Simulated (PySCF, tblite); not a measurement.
Isomers of C4H9FO2Si, one GFN2-xTB conformer each. Single-point energies are computed at PBE0/pcSseg-1 (PySCF, gas phase, no added dispersion term), electronic only.

Question: Rank them by PBE0/pcSseg-1 energy, lowest first (kJ/mol).
A. `[OH:1][CH2:2][CH2:3][SiH2:4][O:5]/[CH:6]=[CH:7]\[F:8]` with H–O1–C2–C3 -176°, O1–C2–C3–Si4 47°, C2–C3–Si4–O5 -105°, C3–Si4–O5–C6 180°, Si4–O5–C6–C7 2°
B. `[F:1][CH2:2][SiH:3]1[O:4][CH2:5][CH2:6][CH2:7][O:8]1` with F1–C2–Si3–O4 -111°, C2–Si3–O4–C5 -147°, Si3–O4–C5–C6 47°, O4–C5–C6–C7 -60°, C5–C6–C7–O8 60°
C. `[CH3:1][CH2:2][CH2:3][O:4][C:5](=[O:6])[SiH2:7][F:8]` with C1–C2–C3–O4 -63°, C2–C3–O4–C5 -84°, C3–O4–C5–O6 0°, O4–C5–Si7–F8 84°
D. `[CH3:1][O:2][C@@H:3]1[CH2:4][C@H:5]([F:6])[SiH2:7][O:8]1` with C1–O2–C3–C4 -177°, O2–C3–C4–C5 -82°, C3–C4–C5–F6 94°, C4–C5–Si7–O8 5°, C5–Si7–O8–C3 19°

Answer: C (0.0), B (5.8), D (128.2), A (193.6).

As drawn, the lowest has a C=O bond, a C(=O)–O unit and an Si–F bond, which the highest lacks; the highest has an O–H bond, an Si–O bond and a C=C bond outside aromatic rings, which the lowest lacks. Neighbours about 10 kJ/mol apart or less (CCCOC(=O)[SiH2]F and FC[SiH]1OCCCO1) can change places with a better method, another conformer or zero-point energy. GFN2-xTB itself gives, in the same order: 69.4, 0.0, 112.3, 225.8. GFN2-xTB puts FC[SiH]1OCCCO1 lowest instead; measured from each level's own lowest isomer, the values differ by up to 69.4 kJ/mol (CCCOC(=O)[SiH2]F: 69.4 against 0.0).

Q: Which frontier levels, dipoles and rotational constants go with these structures?

A: 
| SMILES | HOMO (eV, PBE0/pcSseg-1) | LUMO (eV) | dipole (D) | A, B, C (MHz) |
| --- | --- | --- | --- | --- |
| CCCOC(=O)[SiH2]F | -7.88 | -1.21 | 2.57 | 3513, 792.3, 748.1 |
| FC[SiH]1OCCCO1 | -7.91 | 0.94 | 3.65 | 3742, 1082, 922.0 |
| CO[C@@H]1C[C@H](F)[SiH2]O1 | -7.93 | 0.42 | 1.69 | 2450, 1471, 1221 |
| OCC[SiH2]O/C=C\F | -6.62 | 0.83 | 1.77 | 3709, 822.3, 793.7 |

Q: What happens when harmonic zero-point energies from GFN2-xTB frequencies are added?

A: 
```tsv
SMILES	ZPE (kJ/mol)	electronic (kJ/mol)	with ZPE (kJ/mol)
CCCOC(=O)[SiH2]F	329.5	0.0	0.0
FC[SiH]1OCCCO1	341.7	5.8	18.0
CO[C@@H]1C[C@H](F)[SiH2]O1	331.9	128.2	130.6
OCC[SiH2]O/C=C\F	325.0	193.6	189.1
```

The zero-point energies span 16.7 kJ/mol. The order is unchanged.

Q: As an exercise, what shares would exp(−E/RT) give at 298.15 K from these electronic energies alone (no entropy, no degeneracies)?

A: RT = 2.479 kJ/mol: CCCOC(=O)[SiH2]F 91.2 %, FC[SiH]1OCCCO1 8.8 %, CO[C@@H]1C[C@H](F)[SiH2]O1 under 0.1 %, OCC[SiH2]O/C=C\F under 0.1 %.

Wall time of the runs with 17 atoms in the input, where recorded: PBE0/pcSseg-1 NMR shielding in PySCF (4 runs), 32 s to 1.8 min each. They ran on one thread of various Arm Neoverse and Intel Xeon processors (where recorded). The times give a sense of scale. Some hosts were shared with other jobs, which can slow a run.
